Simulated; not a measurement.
Conformers of CH₇FO₂Si₂, SMILES `O[SiH2]C[SiH](O)F`, each relaxed with PBE0-D4/def2-TZVP. CBS adds the triple-zeta coupled-cluster correction to the MP2 limit.

Not all of them had a frequency check.

Conformer A:

Z-matrix (Å, degrees):
```
Si
C 1 1.872
O 1 1.642 2 111.0
H 1 1.497 2 107.3 3 121.9
H 1 1.481 2 112.2 3 -118.9
Si 2 1.849 1 112.5 3 -64.8
H 2 1.096 1 108.5 3 57.0
H 2 1.096 1 109.4 3 174.2
H 3 0.961 1 116.2 2 44.0
O 6 1.630 2 112.3 1 -68.7
F 6 1.613 2 105.5 1 50.6
H 6 1.475 2 116.2 1 168.7
H 10 0.959 6 118.5 2 42.2
```

Conformer B:

Z-matrix (Å, degrees):
```
Si
C 1 1.857
O 1 1.666 2 105.2
H 1 1.489 2 112.2 3 119.0
H 1 1.487 2 111.4 3 -119.4
Si 2 1.861 1 114.2 3 42.5
H 2 1.096 1 108.9 3 -78.3
H 2 1.096 1 108.7 3 165.0
H 3 0.958 1 118.1 2 -179.6
O 6 1.626 2 111.0 1 -55.0
F 6 1.602 2 106.5 1 66.0
H 6 1.477 2 114.1 1 -176.6
H 10 0.967 6 113.9 2 35.8
```

(1) Which is lowest in electronic energy at CCSD(T)/CBS (frozen core, def2 sets), and by how much? (An estimate is asked.)

(2) Give the energies relative to B (kJ/mol) with PBE-D4/def2-TZVPP, B3LYP-D4/def2-TZVPP, r2SCAN/def2-TZVPP, PBE0/def2-TZVPP, CCSD/def2-TZVPP, HF/def2-QZVPP, HF/CBS(def2). (An estimate is asked.)

Answers

(1) The calculation gave: B; A lies 8.2 kJ/mol higher.

(2) The program gave:
| level | A |
| --- | --- |
| PBE-D4/def2-TZVPP | 8.0 |
| B3LYP-D4/def2-TZVPP | 8.8 |
| r2SCAN/def2-TZVPP | 7.4 |
| PBE0/def2-TZVPP | 7.9 |
| CCSD/def2-TZVPP | 8.5 |
| HF/def2-QZVPP | 6.6 |
| HF/CBS(def2) | 6.6 |

B3LYP here is the variant with VWN-RPA as its local correlation; programs differ in this.

Wall times of runs on species here (13 atoms): B3LYP-D4/def2-TZVPP single point (2 runs), 1.9 to 3.5 s each; PBE0-D4/def2-TZVPP single point (2 runs), 1.7 to 4.8 s each; MP2/def2-QZVPP single point (2 runs), 4.4 to 6 s each; PBE0-D4/def2-TZVP relaxation (2 runs), 15 to 35 s each. They ran on one NVIDIA H100 GPU, with 2 threads of AMD EPYC 7R13. The hosts and some GPUs were shared, and the program was a development build.
